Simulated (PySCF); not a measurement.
Isomers of C6H10N2O.

All values: PBE0/pcSseg-1 (PySCF) at GFN2-xTB geometries, gas phase, one conformer each.

Problem. Rank by the highest Hirshfeld charge on any atom, lowest value first.
A. `[CH2:1]=[CH:2][C:3]1=[N:4][NH:5][CH2:6][C@@H:7]1[O:8][CH3:9]` with C1–C2–C3–N4 180°, C6–C7–O8–C9 79°
B. `[CH3:1][CH:2]([CH3:3])[CH2:4][c:5]1[n:6][cH:7][n:8][o:9]1` with C1–C2–C4–C5 174°, C2–C4–C5–N6 -63°
C. `[CH3:1][C@H:2]([CH2:3][C:4]#[N:5])[CH2:6][C:7]([NH2:8])=[O:9]` with C1–C2–C3–C4 -65°, C1–C2–C6–C7 -172°, C2–C6–C7–N8 -174°, C6–C7–N8–H 3° and 179°
D. `[CH3:1][CH2:2][O:3][CH2:4][n:5]1[cH:6][cH:7][n:8][cH:9]1` with C1–C2–O3–C4 177°, C2–O3–C4–N5 -69°, O3–C4–N5–C6 -71°
E. `[CH3:1]/[N:2]=[CH:3]/[C@@H:4]1[CH2:5][NH:6][C:7](=[O:8])[CH2:9]1` with N2–C3–C4–C5 -121°, C3–C4–C5–N6 -92°, C4–C5–N6–C7 -19°, C5–N6–C7–O8 -177°, N6–C7–C9–C4 14°
F. `[CH3:1][O:2][c:3]1[cH:4][c:5]([CH3:6])[n:7]([CH3:8])[n:9]1` with C1–O2–C3–C4 180°

Solution. D (+0.060 e), F (+0.086 e), A (+0.132 e), B (+0.153 e), E (+0.165 e), C (+0.182 e).

Problem. Rank by HOMO–LUMO gap, lowest first.
A. `[CH3:1][CH:2]([CH3:3])[CH2:4][c:5]1[n:6][cH:7][n:8][o:9]1` with C1–C2–C4–C5 174°, C2–C4–C5–N6 -63°
B. `[CH2:1]=[CH:2][N:3]1[CH2:4][C@@H:5]([O:6][CH3:7])[CH:8]=[N:9]1` with C1–C2–N3–C4 3°, C4–C5–O6–C7 -80°
C. `[CH3:1][O:2][c:3]1[c:4]([CH3:5])[cH:6][n:7][n:8]1[CH3:9]` with C1–O2–C3–C4 -6°
D. `[CH3:1][c:2]1[n:3][n:4][c:5]([CH:6]([CH3:7])[CH3:8])[o:9]1` with N4–C5–C6–C7 -61°
E. `[CH3:1][CH2:2][n:3]1[cH:4][c:5]([O:6][CH3:7])[cH:8][n:9]1` with C1–C2–N3–C4 -80°, C4–C5–O6–C7 179°
F. `[CH3:1][C@H:2]([CH2:3][C:4]#[N:5])[CH2:6][C:7]([NH2:8])=[O:9]` with C1–C2–C3–C4 -65°, C1–C2–C6–C7 -172°, C2–C6–C7–N8 -174°, C6–C7–N8–H 3° and 179°

Solution. B (5.43 eV), E (6.66 eV), C (7.05 eV), D (7.42 eV), A (7.60 eV), F (8.16 eV).

Problem. Rank by dipole moment, highest first.
A. `[CH3:1][O:2][c:3]1[c:4]([CH3:5])[cH:6][n:7][n:8]1[CH3:9]` with C1–O2–C3–C4 -6°
B. `[CH3:1]/[N:2]=[CH:3]/[C@@H:4]1[CH2:5][NH:6][C:7](=[O:8])[CH2:9]1` with N2–C3–C4–C5 -121°, C3–C4–C5–N6 -92°, C4–C5–N6–C7 -19°, C5–N6–C7–O8 -177°, N6–C7–C9–C4 14°
C. `[CH3:1][CH2:2][n:3]1[cH:4][c:5]([O:6][CH3:7])[cH:8][n:9]1` with C1–C2–N3–C4 -80°, C4–C5–O6–C7 179°
D. `[CH2:1]=[CH:2][N:3]1[CH2:4][C@@H:5]([O:6][CH3:7])[CH:8]=[N:9]1` with C1–C2–N3–C4 3°, C4–C5–O6–C7 -80°
E. `[CH3:1][O:2][c:3]1[cH:4][c:5]([CH3:6])[n:7]([CH3:8])[n:9]1` with C1–O2–C3–C4 180°
F. `[CH3:1][CH:2]([CH3:3])[CH2:4][c:5]1[n:6][cH:7][n:8][o:9]1` with C1–C2–C4–C5 174°, C2–C4–C5–N6 -63°

Solution. B (3.34 D), A (3.15 D), D (2.99 D), E (2.62 D), F (2.23 D), C (0.99 D).

All values together:

| SMILES | μ (D) | HOMO (eV) | LUMO (eV) | lowest IAO charge (e) | highest IAO charge (e) | lowest Hirshfeld charge (e) | highest Hirshfeld charge (e) |
| --- | --- | --- | --- | --- | --- | --- | --- |
| COc1cc(C)n(C)n1 | 2.62 | -6.08 | 0.90 | -0.435 (C) | +0.274 (C) | -0.176 (N) | +0.086 (C) |
| C[C@H](CC#N)CC(N)=O | 3.54 | -7.69 | 0.47 | -0.508 (N) | +0.445 (C) | -0.279 (O) | +0.182 (C) |
| C=CN1C[C@@H](OC)C=N1 | 2.99 | -5.70 | -0.27 | -0.428 (C) | +0.171 (H) | -0.163 (C) | +0.059 (H) |
| CCOCn1ccnc1 | 3.08 | -6.72 | 0.50 | -0.422 (C) | +0.167 (H) | -0.215 (N) | +0.060 (C/H) |
| CC(C)Cc1ncno1 | 2.23 | -8.21 | -0.61 | -0.421 (C) | +0.324 (C) | -0.203 (N) | +0.153 (C) |
| C/N=C/[C@@H]1CNC(=O)C1 | 3.34 | -7.13 | -0.12 | -0.497 (O) | +0.431 (C) | -0.312 (O) | +0.165 (C) |
| Cc1nnc(C(C)C)o1 | 3.43 | -7.49 | -0.06 | -0.445 (C) | +0.285 (C) | -0.164 (N) | +0.134 (C) |
| C=CC1=NNC[C@@H]1OC | 3.18 | -5.84 | -0.66 | -0.385 (O) | +0.278 (H) | -0.134 (O) | +0.132 (H) |
| COc1c(C)cnn1C | 3.15 | -6.06 | 0.99 | -0.421 (C) | +0.227 (C) | -0.167 (N) | +0.093 (C) |
| CCn1cc(OC)cn1 | 0.99 | -6.10 | 0.56 | -0.426 (C) | +0.168 (H) | -0.152 (N) | +0.060 (H) |

Conformers: `[CH3:1][O:2][c:3]1[cH:4][c:5]([CH3:6])[n:7]([CH3:8])[n:9]1` with C1–O2–C3–C4 180°; `[CH3:1][C@H:2]([CH2:3][C:4]#[N:5])[CH2:6][C:7]([NH2:8])=[O:9]` with C1–C2–C3–C4 -65°, C1–C2–C6–C7 -172°, C2–C6–C7–N8 -174°, C6–C7–N8–H 3° and 179°; `[CH2:1]=[CH:2][N:3]1[CH2:4][C@@H:5]([O:6][CH3:7])[CH:8]=[N:9]1` with C1–C2–N3–C4 3°, C4–C5–O6–C7 -80°; `[CH3:1][CH2:2][O:3][CH2:4][n:5]1[cH:6][cH:7][n:8][cH:9]1` with C1–C2–O3–C4 177°, C2–O3–C4–N5 -69°, O3–C4–N5–C6 -71°; `[CH3:1][CH:2]([CH3:3])[CH2:4][c:5]1[n:6][cH:7][n:8][o:9]1` with C1–C2–C4–C5 174°, C2–C4–C5–N6 -63°; `[CH3:1]/[N:2]=[CH:3]/[C@@H:4]1[CH2:5][NH:6][C:7](=[O:8])[CH2:9]1` with N2–C3–C4–C5 -121°, C3–C4–C5–N6 -92°, C4–C5–N6–C7 -19°, C5–N6–C7–O8 -177°, N6–C7–C9–C4 14°; `[CH3:1][c:2]1[n:3][n:4][c:5]([CH:6]([CH3:7])[CH3:8])[o:9]1` with N4–C5–C6–C7 -61°; `[CH2:1]=[CH:2][C:3]1=[N:4][NH:5][CH2:6][C@@H:7]1[O:8][CH3:9]` with C1–C2–C3–N4 180°, C6–C7–O8–C9 79°; `[CH3:1][O:2][c:3]1[c:4]([CH3:5])[cH:6][n:7][n:8]1[CH3:9]` with C1–O2–C3–C4 -6°; `[CH3:1][CH2:2][n:3]1[cH:4][c:5]([O:6][CH3:7])[cH:8][n:9]1` with C1–C2–N3–C4 -80°, C4–C5–O6–C7 179°.

Timing: 10 timed runs behind this (PBE0/pcSseg-1 NMR shielding; inputs of 19 atoms) took 33 s to 2 min of wall time each (median 59 s), on one thread of Arm Neoverse N1 or Arm Neoverse V1 (where recorded). Some hosts were shared with other jobs, which can slow a run.
